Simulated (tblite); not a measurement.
Parent: `[SiH3:1][CH:2]1[CH:3]=[CH:4]1`, C3H6Si.

Computed geometry: GFN2-xTB, gas phase. One conformer each, not checked by frequencies here.

| coordinate of the parent | value |
| --- | --- |
| Si1–C2 | 1.886 Å |
| C2–C3 | 1.514 Å |
| C3=C4 | 1.293 Å |
| C2–C4 | 1.514 Å |
| Si1–C2–C3 | 121.9° |
| Si1–C2–C4 | 122.0° |
| C3–C2–C4 | 50.6° |
| C2–C3–C4 | 64.7° |
| C2–C4–C3 | 64.7° |

Problem. How does the shared frame change in `[CH3:1][C:2]([CH3:3])([CH3:4])[SiH2:5][CH:6]1[CH:7]=[CH:8]1` with C2–Si5–C6–C7 93°, C7H14Si? Atoms pair as Si1 = Si5, C2 = C6, C3 = C7, C4 = C8 (parent first).

Solution. 
| parent | relative | value in the relative | change |
| --- | --- | --- | --- |
| Si1–C2 | Si5–C6 | 1.887 Å | +0.001 |
| C2–C3 | C6–C7 | 1.514 Å | 0.000 |
| C3=C4 | C7=C8 | 1.293 Å | 0.000 |
| C2–C4 | C6–C8 | 1.513 Å | -0.001 |
| Si1–C2–C3 | Si5–C6–C7 | 121.6° | -0.3 |
| Si1–C2–C4 | Si5–C6–C8 | 121.1° | -0.9 |
| C3–C2–C4 | C7–C6–C8 | 50.6° | 0.0 |
| C2–C3–C4 | C6–C7–C8 | 64.7° | 0.0 |
| C2–C4–C3 | C6–C8–C7 | 64.8° | +0.1 |

No shared bond changes by more than 0.004 Å. Bonds of the relative outside the shared frame: C1–C2 1.529, C2–C3 1.528, C2–C4 1.529, C2–Si5 1.919 Å. Point group Cs → C1.

Problem. How does the shared frame change in `[O:1]=[CH:2][C:3]1([SiH3:4])[CH:5]=[CH:6]1` with O1–C2–C3–Si4 -1°, C4H6OSi? Atoms pair as Si1 = Si4, C2 = C3, C3 = C5, C4 = C6 (parent first).

Solution. 
```
   parent   relative  value in the relative  change
   Si1–C2     Si4–C3                1.899 Å  +0.013
    C2–C3      C3–C5                1.530 Å  +0.016
    C3=C4      C5=C6                1.286 Å  -0.007
    C2–C4      C3–C6                1.529 Å  +0.015
Si1–C2–C3  Si4–C3–C5                 123.9°    +2.0
Si1–C2–C4  Si4–C3–C6                 123.9°    +1.9
 C3–C2–C4   C5–C3–C6                  49.7°    -0.9
 C2–C3–C4   C3–C5–C6                  65.1°    +0.4
 C2–C4–C3   C3–C6–C5                  65.1°    +0.4
```

Of the parent's bonds, C2–C3 and C2–C4 change most and about equally (+0.015 to +0.016 Å). Bonds of the relative outside the shared frame: O1=C2 1.207, C2–C3 1.458 Å.

Problem. How does the shared frame change in `[SiH3:1][CH2:2][CH:3]1[CH:4]=[CH:5]1` with Si1–C2–C3–C4 83°, C4H8Si? Atoms pair as C2 = C3, C3 = C4, C4 = C5 (parent first).

Solution. 
```csv
parent,relative,value in the relative,change
C2–C3,C3–C4,1.498 Å,-0.016
C3=C4,C4=C5,1.301 Å,+0.008
C2–C4,C3–C5,1.500 Å,-0.014
C3–C2–C4,C4–C3–C5,51.4°,+0.8
C2–C3–C4,C3–C4–C5,64.4°,-0.3
C2–C4–C3,C3–C5–C4,64.2°,-0.5
```

Of the parent's bonds, C2–C3 changes most (-0.016 Å). Bonds of the relative outside the shared frame: Si1–C2 1.902, C2–C3 1.516 Å. Point group Cs → C1.

Timing: 4 timed runs behind this (GFN2-xTB geometry optimisation; inputs of 10 to 22 atoms) took 0.15 to 1.7 s of wall time each, on one thread of Arm Neoverse N1 or Arm Neoverse V2. The hosts were shared with other jobs, which can slow a run.
